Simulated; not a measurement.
A set of 12 reactions (ligand exchange), with CCSD(T)/CBS values in kJ/mol:

| reaction | ΔE |
| --- | --- |
| `C=C(F)C[SiH3]` + `C=C[Si](N)(O)F` → `C=C[Si](N)(F)O[SiH3]` + `C=C(C)F` | -111.4 |
| `C[CH]([AlH2])[GeH3]` + `NB(O)Cl` → `NB(Cl)[O][GeH3]` + `C[CH2][AlH2]` | -19.3 |
| `BO[SiH](C)C` + `O[SiH3]` → `C[SiH](C)O[SiH3]` + `BO` | -23.4 |
| `BCS` + `C=CCN` → `BNCC=C` + CH₃SH | -163.7 |
| `F[Si@H]1N[C@@H]1[SiH3]` + `BN` → `BN[SiH3]` + `F[SiH]1CN1` | -31.9 |
| `FCO[SiH2]Br` + HBr → `Br[SiH2]Br` + `OCF` | 2.3 |
| `C=[CH][GaH][GeH3]` + HI → `[GeH3][I]` + `C=[CH][GaH2]` | -38.7 |
| `N[SiH2]S[SiH2]F` + `O[SiH2][SiH3]` → `F[SiH2]O[SiH2][SiH3]` + `N[SiH2]S` | -55.4 |
| `C[N](C)[Ge]([F])([F])[F]` + H–F → `[F][Ge]([F])([F])[F]` + `CNC` | -12.2 |
| `[SiH3][GeH2][SiH2][GeH2][SiH2][GeH3]` + `[OH][GeH2][SiH3]` → `[SiH3][O][GeH2][SiH3]` + `[GeH3][SiH2][GeH2][SiH2][GeH3]` | -77.1 |
| `COBCl` + `[CH3][Al]([CH3])[OH]` → `[CH3][Al]([CH3])[O]BCl` + CH₃OH | -18.5 |
| `N/C(O)=[N]\[AlH2]` + CH₃OH → `C[O][AlH2]` + `N=C(N)O` | -27.9 |

Gas-phase electronic energies from the program, PBE0-D4/def2-TZVP geometries. CBS: MP2 limit from def2 TZ/QZ plus the TZ coupled-cluster correction, frozen cores. This one scheme is used for every species. DFT in def2-TZVPP. Elements past krypton have def2 core potentials. For Br, Ga, Ge, I outer-core shells are correlated without core-valence functions, which leaves a few kJ/mol of doubt a bond. Scalar relativity is left out up to krypton. Each species was taken in one conformer, which may not be the lowest. Close contacts that the SMILES don't draw, and that count in the energies: Cl···Al 2.55 Å in `[CH3][Al]([CH3])[O]BCl`.

**Question.** Give the mean, mean absolute and largest difference (level minus CCSD(T)/CBS, kJ/mol) for: PBE0-D4, ωB97M-V, B2PLYP, PBE, r2SCAN, PBE0, HF/def2-TZVPP, MP2/def2-TZVPP, SCS-MP2/def2-TZVPP, CCSD(T)/def2-TZVPP, HF/def2-QZVPP, MP2/def2-QZVPP, HF/CBS(def2), MP2/CBS(def2). (An estimate is asked.)

**Answer.** The calculation gave: 
```csv
level,mean,mean absolute,largest
PBE0-D4,2.5,5.6,15.0
ωB97M-V,-1.3,2.4,-11.3
B2PLYP,-3.6,5.6,-17.1
PBE,3.7,8.9,18.2
r2SCAN,-0.8,4.1,-19.2
PBE0,1.3,5.8,-14.9
HF/def2-TZVPP,-13.7,17.7,-36.3
MP2/def2-TZVPP,-1.1,2.2,-4.5
SCS-MP2/def2-TZVPP,-4.0,5.5,-12.1
CCSD(T)/def2-TZVPP,-0.7,2.8,-7.8
HF/def2-QZVPP,-14.9,19.2,-39.1
MP2/def2-QZVPP,-1.1,1.8,-7.0
HF/CBS(def2),-15.1,19.4,-39.5
MP2/CBS(def2),-0.4,2.6,-8.1
```

The largest T1 diagnostic in the set is 0.014, for `BO` (customary mark 0.02).

CCSD(T)/CBS is a level of theory with its own doubt, and the functionals carry their triple-zeta basis error, so these figures describe this set and don't rank the functionals.

Wall-clock times of runs on species here (2 to 20 atoms): PBE0-D4/def2-TZVPP single point (47 runs), 0.15 to 8.5 s each on 2 to 6 threads, plus one NVIDIA H100 GPU for 6 of the runs; wB97M-V/def2-TZVPP single point (47 runs), 0.55 to 25 s each on 2 to 6 threads, plus one NVIDIA H100 GPU for 6 of the runs; PBE0-D4/def2-TZVP relaxation (47 runs), 0.76 s to 2.5 min each on 2 to 6 threads, plus one NVIDIA H100 GPU for 6 of the runs; PBE0-D4/def2-TZVP vibrational analysis (33 runs), 1.2 s to 4.7 min each on 2 to 4 threads, plus one NVIDIA H100 GPU for one of the runs. They ran on various AMD EPYC, Arm Neoverse and Intel Xeon processors (where recorded). Some hosts and some GPUs were shared, and the program was a development build.
